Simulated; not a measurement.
Reactions of `BN(B)CC`.

Computed with an electronic-structure code on PBE0-D4/def2-TZVP structures; ΔE is electronic, products minus reactants. CBS: MP2 limit from def2 TZ/QZ plus the TZ coupled-cluster correction, frozen cores. This one scheme is used for every species, atoms too. DFT in def2-TZVPP. B3LYP here is the variant with VWN-RPA as its local correlation; programs differ in this. No spin–orbit coupling; open shells (•) take unrestricted orbitals. Spin–orbit coupling would lower the free atoms: a little for B, C. Bonds to Ge are less sure, by a few kJ/mol each and by 10 to 20 or more in all where they break to atoms, as the def2 sets lack core-valence functions. Scalar relativity is left out up to krypton. One conformer a species, not always the lowest.

```csv
reaction,HF/CBS(def2) (kJ/mol),PBE0-D4 (kJ/mol),MP2/CBS(def2) (kJ/mol),B3LYP-D4 (kJ/mol)
`BN(B)CC` + `C=CNC` → `BN(C)C=C` + `BNCC`,-46,-61,-61,-60
`BN(B)CC` + `OCCO` → `BOCCO` + `BNCC`,-47,-42,-37,-46
`BN(B)CC` → 2 B• + 2 C• + 9 H• + N•,4103,5384,5395,5390
`BN(B)CC` + H₂S → CH₃SH + `BN(B)C`,19,22,24,21
`BN(B)CC` + NH₃ → `BN` + `BNCC`,-45,-52,-40,-51
`BN(B)CC` → `[BH2]`• + `B[N]CC`•,455,554,616,547
`BN(B)CC` + `F[SiH2]Cl` → `B[SiH](F)Cl` + `BNCC`,128,115,134,120
`BN(B)CC` + HCl → `BCl` + `BNCC`,1,-1,6,2
`BN(B)CC` + `[GeH2]` → `C[CH2][GeH]` + `BNB`,-43,-48,-57,-47
`BN(B)CC` + `OC(O)O` → `BOC(O)O` + `BNCC`,-41,-40,-34,-44
```

**Question.** Give the CCSD(T)/CBS values in the same order. (Estimate.)

**Answer.** The calculation gave: -62, -40, 5337, 24, -43, 582, 125, 5, -51, -37 kJ/mol.

Largest T1 diagnostic: 0.021, for `B[N]CC`•.

Wall-clock times of runs on species here (2 to 14 atoms): PBE0-D4/def2-TZVPP single point (22 runs), 0.2 to 3.3 s each; B3LYP-D4/def2-TZVPP single point (22 runs), 0.25 to 5.5 s each; PBE0-D4/def2-TZVP relaxation (22 runs), 0.6 to 48 s each; PBE0-D4/def2-TZVP vibrational analysis (19 runs), 1.5 s to 2.9 min each. They ran on 2 to 4 threads of various AMD EPYC, Arm Neoverse and Intel Xeon processors (where recorded). Some hosts were shared, so the times are rough. The program was a development build.
